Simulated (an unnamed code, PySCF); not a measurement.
This PySCF input computes a PBE/def2-TZVPD energy:

```python
from pyscf import gto, scf, dft

mol = gto.M(
    atom='''
    B     0.03279081   -0.12591359   -0.00467671
    C     1.54228876   -0.39020771    0.09144269
    C    -1.13418247   -1.10746889   -0.18508323
    N    -0.38440052    1.40545378    0.08973798
    H     1.89089641   -0.13424382    1.10331293
    H     1.80856390   -1.42977527   -0.08984894
    H     2.12693365    0.24576587   -0.58329957
    H    -2.13876800   -0.72066792   -0.00890597
    H    -1.09867304   -1.46805489   -1.22455606
    H    -0.98434711   -2.00671247    0.41846433
    H    -0.95801189    1.67639657   -0.71471866
    H    -0.97451243    1.56401634    0.91237503
    H     0.40613037    2.05072681    0.14423770
    ''',
    basis='def2-tzvpd',
    charge=1,
    spin=0,
    verbose=4,
)

mf = dft.RKS(mol, xc='pbe').density_fit(auxbasis='def2-universal-jkfit')
mf.grids.level = 3
mf.conv_tol = 1e-9
mf.max_cycle = 100
mf.max_memory = 1500
mf.kernel()
if not mf.converged:
    mf = mf.newton()
    mf.kernel(mf.make_rdm1())
mf.analyze()
```

Task: Write an input for the same energy in the unnamed code and say what it gives.

Result: 
Unnamed-code input:
```yaml
crystal:
  periodic: [false, false, false]
  atoms:
    - {symbol: B, position_ang: [0.03279081, -0.12591359, -0.00467671]}
    - {symbol: C, position_ang: [1.54228876, -0.39020771, 0.09144269]}
    - {symbol: C, position_ang: [-1.13418247, -1.10746889, -0.18508323]}
    - {symbol: N, position_ang: [-0.38440052, 1.40545378, 0.08973798]}
    - {symbol: H, position_ang: [1.89089641, -0.13424382, 1.10331293]}
    - {symbol: H, position_ang: [1.80856390, -1.42977527, -0.08984894]}
    - {symbol: H, position_ang: [2.12693365, 0.24576587, -0.58329957]}
    - {symbol: H, position_ang: [-2.13876800, -0.72066792, -0.00890597]}
    - {symbol: H, position_ang: [-1.09867304, -1.46805489, -1.22455606]}
    - {symbol: H, position_ang: [-0.98434711, -2.00671247, 0.41846433]}
    - {symbol: H, position_ang: [-0.95801189, 1.67639657, -0.71471866]}
    - {symbol: H, position_ang: [-0.97451243, 1.56401634, 0.91237503]}
    - {symbol: H, position_ang: [0.40613037, 2.05072681, 0.14423770]}
basis:
  gaussian:
    orbitals: def2-TZVPD
hamiltonian:
  xc: {name: PBE}
total_charge: 1
output: {forces: true}
```
It gives -160.85136 Eh, and PySCF -160.85150 Eh, a difference of 0.14 mEh, from the treatment of integrals and grids.

It need not be the lowest isomer of its formula.
